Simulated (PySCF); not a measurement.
Screening by computed properties: pick the candidate that meets the target.

All species are isolated and taken at one optimised geometry, non-relativistic unless stated; the electronic structure was computed with PySCF and density fitting.

Dipoles, sizes and rotational constants follow the conformer. The torsions of the flexible species, by atom-mapped SMILES:
- `[GeH3:1][C@@H:2]1[CH2:3][C@H:4]1[CH:5]1[CH2:6][CH2:7][CH2:8]1`: C3–C4–C5–C6 160°
- `[CH2:1]=[CH:2][CH2:3][Ge@H:4]1[CH2:5][C@H:6]([CH3:7])[CH2:8]1`: C1–C2–C3–Ge4 100°, C2–C3–Ge4–C5 -161°

The conformers of `C=C(C)[C@H]1CC[CH2][GeH2]1` and `C=C(C)[C@@H]1C[CH2][GeH2][CH2]1` aren't listed.

Problem. Wanted: vertical ionisation energy below 8.4 eV (ΔSCF B3LYP/def2-SVPD) and HOMO energy above -7 eV (B3LYP/def2-SVPD), at PBE0-D3(BJ)/def2-SVP geometries. Which candidate meets both?
A. `C=C[CH2][Ge@H]1[CH2][C@H](C)[CH2]1`
B. `C=C(C)[C@H]1CC[CH2][GeH2]1`
C. `C=C(C)[C@@H]1C[CH2][GeH2][CH2]1`
D. `[GeH3][C@@H]1C[C@H]1C1CCC1`

Solution. B. Computed values:
| species | vertical ionisation energy | HOMO energy |
| --- | --- | --- |
| C=C(C)[C@H]1CC[CH2][GeH2]1 | 8.27 eV | -6.36 eV |
| C=C[CH2][Ge@H]1[CH2][C@H](C)[CH2]1 | 8.54 eV | -6.67 eV |
| C=C(C)[C@@H]1C[CH2][GeH2][CH2]1 | 8.79 eV | -6.80 eV |
| [GeH3][C@@H]1C[C@H]1C1CCC1 | 9.30 eV | -7.46 eV |

Cost: 4 timed runs behind this (TDDFT B3LYP/def2-SVPD; inputs of 22 atoms) needed 6.7 to 19 min of wall time each, on one thread of Arm Neoverse N1. The hosts were shared, so the times are rough.
